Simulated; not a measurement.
Reactions of `F[SiH](Cl)C#[C][GeH3]`.

Gas-phase electronic energies from the program, PBE0-D4/def2-TZVP geometries. CCSD(T)/CBS is the MP2 limit (def2-TZVPP, def2-QZVPP) plus CCSD(T) − MP2 in def2-TZVPP, frozen cores. This one scheme is used for every species. Functionals use def2-TZVPP. B3LYP here is the variant with VWN-RPA as its local correlation; programs differ in this. Elements past krypton have def2 core potentials. For Ge, I outer-core shells are correlated without core-valence functions, which leaves a few kJ/mol of doubt a bond. Scalar relativity is left out up to krypton. Each species was taken in one conformer, which may not be the lowest.

| reaction | HF/CBS(def2) (kJ/mol) | B2PLYP (kJ/mol) | ωB97M-V (kJ/mol) | B3LYP-D4 (kJ/mol) | CCSD(T)/CBS(def2) (kJ/mol) |
| --- | --- | --- | --- | --- | --- |
| `F[SiH](Cl)C#[C][GeH3]` + `O[Si](F)(Cl)Cl` → `F[Si](Cl)(Cl)[O][GeH3]` + `C#C[SiH](F)Cl` | -41 | -26 | -28 | -31 | -26 |
| `F[SiH](Cl)C#[C][GeH3]` + `[OH][GeH3]` → `F[SiH](Cl)[O][GeH3]` + `C#[C][GeH3]` | -117 | -99 | -103 | -100 | -101 |
| `F[SiH](Cl)C#[C][GeH3]` + `NC=O` → `NC(=O)[SiH](F)Cl` + `C#[C][GeH3]` | 67 | 57 | 51 | 53 | 55 |
| `F[SiH](Cl)C#[C][GeH3]` + `O[SiH2][SiH2]Cl` → `O[SiH2][GeH3]` + `F[SiH](Cl)C#C[SiH2]Cl` | -33 | -35 | -35 | -34 | -33 |
| `F[SiH](Cl)C#[C][GeH3]` + `CCN` → `CC[NH][GeH3]` + `C#C[SiH](F)Cl` | 20 | 21 | 19 | 19 | 19 |
| `F[SiH](Cl)C#[C][GeH3]` + `CC(C)O[SiH3]` → `CC(C)O[SiH](F)Cl` + `[SiH3]C#[C][GeH3]` | -33 | -32 | -35 | -34 | -34 |
| `F[SiH](Cl)C#[C][GeH3]` + HI → `F[SiH](Cl)I` + `C#[C][GeH3]` | -36 | -36 | -41 | -37 | -42 |
| `F[SiH](Cl)C#[C][GeH3]` + `OBF` → `O[B](F)[GeH3]` + `C#C[SiH](F)Cl` | 48 | 37 | 32 | 33 | 33 |
| `F[SiH](Cl)C#[C][GeH3]` + NH₃ → `N[SiH](F)Cl` + `C#[C][GeH3]` | -42 | -32 | -37 | -31 | -31 |
| `F[SiH](Cl)C#[C][GeH3]` + `CF` → `F[SiH](F)Cl` + `CC#[C][GeH3]` | -193 | -189 | -189 | -184 | -190 |

Largest T1 diagnostic: 0.016, for `NC=O`.

Wall times of runs on species here (2 to 15 atoms): PBE0-D4/def2-TZVPP single point (26 runs), 0.3 to 10 s each on 2 to 4 threads, plus one NVIDIA H100 GPU for 3 of the runs; PBE0-D4/def2-TZVP vibrational analysis (23 runs), 3.6 s to 4.1 min each on 2 to 4 threads, plus one NVIDIA H100 GPU for 4 of the runs. They ran on various AMD EPYC, Arm Neoverse and Intel Xeon processors (where recorded). Some hosts and some GPUs were shared with other jobs. The program was a development build.
